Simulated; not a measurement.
Series InX3: PBE0-D4/def2-SVP single points on relaxed structures, gas phase. Core potentials for I, In, no spin–orbit coupling. Binding counts from free atoms in the multiplicity of their measured ground term, without zero-point energy. The structures are stationary points that may keep the symmetry of their start.

| species | atoms | state | geometry | HOMO (eV) | LUMO (eV) | gap (eV) | binding per atom (eV) | point group (within 0.1 Å) |
| --- | --- | --- | --- | --- | --- | --- | --- | --- |
| InBr3 | 4 | singlet | PBE0-D4/def2-SVP | -8.62 | -3.05 | 5.58 | 2.28 | D3h |
| InF3 | 4 | singlet | PBE0-D4/def2-TZVP | -10.86 | -3.23 | 7.63 | 2.97 | D3h |
| InCl3 | 4 | singlet | PBE0-D4/def2-SVP | -9.26 | -3.00 | 6.26 | 2.54 | D3h |
| InI3 | 4 | singlet | PBE0-D4/def2-SVP | -7.80 | -3.16 | 4.63 | 1.95 | D3h |
| InH3 | 4 | singlet | PBE0-D4/def2-TZVP | -8.14 | -1.86 | 6.27 | 1.81 | D3h |
| In(OH)3 (InO3H3) | 7 | singlet | r2SCAN-D4/def2-SVP | -8.32 | -1.79 | 6.53 | 3.23 | C3h |
| In(NH2)3 (InN3H6) | 10 | singlet | PBE-D4/def2-SVP | -6.56 | -0.92 | 5.64 | 3.08 | – |
| InMe3 (C3H9In) | 13 | singlet | r2SCAN-D4/def2-SVP | -6.96 | -0.80 | 6.16 | 3.59 | – |

The gap (eV) runs from 4.63 (InI3) to 7.63 (InF3).

Cost: 24 of the runs behind this (inputs of 4 to 13 atoms) took 0.25 to 16 s of wall time each (median 2.5 s), on 2 to 4 threads of various AMD EPYC and Arm Neoverse processors. The hosts were shared with other jobs. The program was a development build.
